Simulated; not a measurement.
Computed with an electronic-structure code on PBE0-D4/def2-TZVP structures; ΔE is electronic, products minus reactants. CCSD(T)/CBS is the MP2 limit (def2-TZVPP, def2-QZVPP) plus CCSD(T) − MP2 in def2-TZVPP, frozen cores. Functionals use def2-TZVPP. HSE06 is defined as in plane-wave codes. def2 core potentials past Kr. For In, Se, Zr outer-core shells are correlated without core-valence functions, which leaves a few kJ/mol of doubt a bond. Scalar relativity is left out up to krypton. One conformer a species, not always the lowest.

Consider the redistribution: `[SiH3][O][InH][SeH]` + `[CH3][Zr]([OH])([OH])[F]` → `[OH][Zr]([OH])([F])[SeH]` + `[CH3][InH][O][SiH3]`.

`[SiH3][O][InH][SeH]`:

```xyz
9

Si    1.257   -0.747    0.572
O     0.083   -0.915   -0.536
In   -1.490    0.098   -1.198
Se   -1.791    2.266   -0.017
H     2.598   -0.765   -0.076
H     1.197   -1.847    1.573
H     1.136    0.546    1.317
H    -2.388   -0.631   -2.441
H    -0.603    1.993    0.806
```

`[CH3][Zr]([OH])([OH])[F]`:

Cartesian coordinates in Å:
```
C 0.316 0.715 -1.380
Zr 0.252 -0.244 0.626
O -0.937 0.832 1.675
O -0.356 -2.034 0.324
F 2.042 -0.205 1.312
H 0.669 1.750 -1.310
H 0.992 0.175 -2.052
H -0.675 0.732 -1.848
H -1.570 1.187 2.292
H -0.733 -2.908 0.361
```

`[OH][Zr]([OH])([F])[SeH]`:

Z-matrix (Å, degrees):
```
Zr
O 1 1.901
F 1 1.909 2 110.4
O 1 1.905 2 114.0 3 -121.4
Se 1 2.606 2 104.8 3 119.1
H 2 0.953 1 168.6 3 105.8
H 4 0.953 1 169.1 2 -24.0
H 5 1.473 1 89.4 2 171.1
```

`[CH3][InH][O][SiH3]`:

```xyz
11

C    -0.785   -1.242    1.397
In   -1.072   -0.973   -0.699
O     0.120    0.480   -1.399
Si    1.199    1.528   -0.801
H    -0.842   -0.269    1.887
H     0.214   -1.649    1.565
H    -1.524   -1.915    1.829
H    -1.994   -1.609   -1.984
H     1.231    2.773   -1.619
H     2.577    0.954   -0.785
H     0.877    1.921    0.608
```

```tsv
level	ΔE (kcal/mol)	difference from CCSD(T)/CBS
PBE0-D4	-3.9	-0.2
HSE06-D4	-3.9	-0.2
ωB97X-V	-4.1	-0.4
BLYP	-3.9	-0.2
CCSD/def2-SVP	-3.3	0.4
CCSD(T)/def2-TZVPP	-5.5	-1.8
HF/def2-QZVPP	-3.4	0.3
MP2/def2-QZVPP	-5.4	-1.7
MP2/CBS(def2)	-4.6	-0.9
CCSD/CBS(def2)	-3.2	0.5
CCSD(T)/CBS	-3.7	0
```

Largest T1 diagnostic among the species: 0.016.

Leaving LDA and LC-ωPBE aside and taking each functional with its dispersion term where it has one, the values, not all of them listed here, spread over 1.6 kcal/mol, from PBE-QIDH to BHLYP-D4. In def2-TZVPP, CCSD(T) changes the Hartree–Fock value by −2.1 kcal/mol (the triples alone add −0.5 kcal/mol) and MP2 changes it by −3.1 kcal/mol.

CCSD(T)/CBS has its own doubt, a few kJ/mol and more with outer-core shells, so smaller differences from it don't rank the levels.

Wall-clock times of runs on species here (8 to 11 atoms): LC-wPBE/def2-TZVPP single point (4 runs), 1.1 to 6 s each on 2 to 4 threads; BHLYP-D4/def2-TZVPP single point (4 runs), 1.1 to 7.5 s each on 2 to 4 threads; wB97X-V/def2-TZVPP single point (4 runs), 2.9 to 13 s each on 2 to 4 threads; MP2/def2-QZVPP single point (4 runs), 3.9 to 24 s each on 2 to 4 threads, plus one NVIDIA H100 GPU for one of the runs; PBE0-D4/def2-TZVP relaxation (4 runs), 12 s to 1.8 min each on 2 to 4 threads, plus one NVIDIA H100 GPU for one of the runs; PBE0-D4/def2-TZVP vibrational analysis (4 runs), 48 s to 2.7 min each on 2 to 4 threads, plus one NVIDIA H100 GPU for one of the runs. They ran on various AMD EPYC, Arm Neoverse and Intel Xeon processors. The hosts and some GPUs were shared with other jobs. The program was a development build.
